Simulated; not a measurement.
Polarisabilities and homonuclear dispersion coefficients (atomic units). All-electron calculation, scalar-relativistic Kohn-Sham, LB94 model potential, spin-polarised, spherical densities, finite nucleus; open shells are filled with parallel spins first (spin-orbit coupling, left out, can overturn this in heavy ions); Fermi nuclear charge, rms radius of each element as measured or else 0.836 A^(1/3) + 0.57 fm. Program: a radial shooting solver on a logarithmic mesh with Libxc functionals. Response by self-consistent Sternheimer equations with the Hartree and adiabatic LDA kernel, the relativistic mass of each level held fixed and spin-orbit coupling left out. For heavy and open-shell atoms this level of theory can miss by tens of per cent. "Uncoupled" leaves out the induced potential. Quadrupole and octupole values are given only where no p, d or f shell is open.

Eu3+: configuration [Xe] 4f6; alpha1 (bohr^3) 5.931; alpha1, uncoupled 10.88; C6 33.85
Cf2+: configuration [Rn] 5f10; alpha1 (bohr^3) 10.49; alpha1, uncoupled 25.91; C6 76.17
Bk3+: configuration [Rn] 5f8; alpha1 (bohr^3) 7.878; alpha1, uncoupled 17.01; C6 56.63
Es3+: configuration [Rn] 5f10; alpha1 (bohr^3) 7.066; alpha1, uncoupled 15.40; C6 50.12
Ga: configuration [Ar] 3d10 4s2 4p1; alpha1 (bohr^3) 42.20; alpha1, uncoupled 58.93; C6 313.6; recommended alpha1 50 +/- 3
Tl+: configuration [Hg]; alpha1 (bohr^3) 17.16; alpha1, uncoupled 34.43; alpha2 (bohr^5) 71.43; alpha3 (bohr^7) 691.8; C6 134.7; C8 3097
Be3+: configuration 1s1; alpha1 (bohr^3) 0.01837; alpha1, uncoupled 0.01834; alpha2 (bohr^5) 0.003990; alpha3 (bohr^7) 0.002226; C6 0.001690; C8 0.002101

Recommended values: Schwerdtfeger and Nagle, table of static dipole polarisabilities (2023 update), measured or computed.

Timing: 7 timed runs behind this needed 0.08 to 2.4 s of wall time each (median 2 s), on one thread (processor not recorded).
